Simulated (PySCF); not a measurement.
Computed properties of In(F)(OH)2(OH2) (FH4InO3), SMILES O.[In]([F])([OH])[OH] (of its parts, which are bonded in the computed structure), neutral, multiplicity 1

In(F)(OH)2(OH2) (FH4InO3), SMILES O.[OH][In]([F])[OH] (of its parts, which are bonded in the computed structure), neutral, multiplicity 1. Geometry: B3LYP-D3(BJ)/def2-SVP. The structure was generated by enumeration; whether it is a known compound was not checked. The def2 effective core potentials stand for the cores of In; spin–orbit coupling is left out. The values are those of a single conformer. All values are computed for the isolated molecule unless a solvent is named; none is compared with measurement here.

**Structure.** All 21 harmonic modes at B3LYP-D3(BJ)/def2-SVP (PySCF) are real, so it is a minimum.

**Vibrations.** The strongest infrared lines (harmonic, unscaled, degenerate partners summed) lie at 804 cm⁻¹ (206 km/mol, H 91 %), 564 cm⁻¹ (188 km/mol, H 82 %, O 16 %), 3540 cm⁻¹ (155 km/mol, H 95 %). The softest mode is at 64 cm⁻¹ and the zero-point energy is 33.0 kcal/mol.

**Electronic structure.** HF/def2-TZVP (PySCF) places the frontier levels at -13.03 and 1.40 eV, a gap of 14.43 eV, and gives a dipole moment of 1.40 D and a mean polarisability of 38.0 bohr³. PBE/def2-TZVP (PySCF) at the same geometry gives -6.88 and -2.76 eV, so its gap is 10.31 eV narrower. An orbital gap is neither the optical nor the fundamental gap.

**Excitations.** TDA-B3LYP/def2-SVPD (PySCF) has S1 at 4.88 eV (254 nm, f = 0.003, weak); the most intense of the 10 singlets computed lies at 6.05 eV (f = 0.17). T1 (TDA) is at 4.46 eV, 0.42 eV under S1. TDA-PBE/def2-SVPD (PySCF) puts S1 at 4.28 eV. No vertical singlet excitation falls in the visible range (under 3.1 eV).
